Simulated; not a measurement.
Reactions of AlClH$_{6}$Si$_{2}$ (`[AlH2][SiH2][SiH2]Cl`).

Calculated with an electronic-structure code (gas phase, PBE0-D4/def2-TZVP geometries, no zero-point term in ΔE). CCSD(T)/CBS is the MP2 limit (def2-TZVPP, def2-QZVPP) plus CCSD(T) − MP2 in def2-TZVPP, frozen cores. This one scheme is used for every species. Double bonds are as drawn, so ΔE can hold a change between cis and trans. Functionals use def2-TZVPP. For Ge outer-core shells are correlated without core-valence functions, which leaves a few kJ/mol of doubt a bond. Scalar relativity is left out up to krypton. Each species was taken in one conformer, which may not be the lowest. Close contacts that the SMILES don't draw, and that count in the energies: Cl···Al 2.53 Å in `[AlH2][SiH2][SiH2]Cl`.

```
                                                                                          reaction  CCSD(T)/CBS(def2) (kJ/mol)
                       `[AlH2][SiH2][SiH2]Cl` + `NC/N=C/S` → `NC[SiH2][SiH2]Cl` + `[AlH2]/[N]=C\S`                         -79
                                      `[AlH2][SiH2][SiH2]Cl` + HCl → `[AlH2][SiH2]Cl` + `[SiH3]Cl`                         -54
`[AlH2][SiH2][SiH2]Cl` + `[SiH3][SiH2][NH][GeH3]` → `[SiH3][SiH2]N[SiH2]Cl` + `[AlH2][SiH2][GeH3]`                         -60
   `[AlH2][SiH2][SiH2]Cl` + `BN(C=C)[SiH2][SiH3]` → `BN([SiH2][SiH3])[SiH2]Cl` + `C=C[SiH2][AlH2]`                           ?
```

Problem. Fill in the missing values. (Best estimate.)

Solution. The program gave: `[AlH2][SiH2][SiH2]Cl` + `BN(C=C)[SiH2][SiH3]` → `BN([SiH2][SiH3])[SiH2]Cl` + `C=C[SiH2][AlH2]`: -61.6 kJ/mol.

Largest T1 diagnostic: 0.015, for `[AlH2]/[N]=C\S`.

Wall times of runs on species here (2 to 16 atoms): PBE0-D4/def2-TZVPP single point (13 runs), 0.2 to 12 s each on 2 to 4 threads, plus one NVIDIA H100 GPU for 2 of the runs; PBE0-D4/def2-TZVP vibrational analysis (12 runs), 1.5 s to 6.3 min each on 2 to 4 threads, plus one NVIDIA H100 GPU for one of the runs. They ran on various AMD EPYC, Arm Neoverse and Intel Xeon processors (where recorded). Some hosts and some GPUs were shared, so the times are rough. The program was a development build.
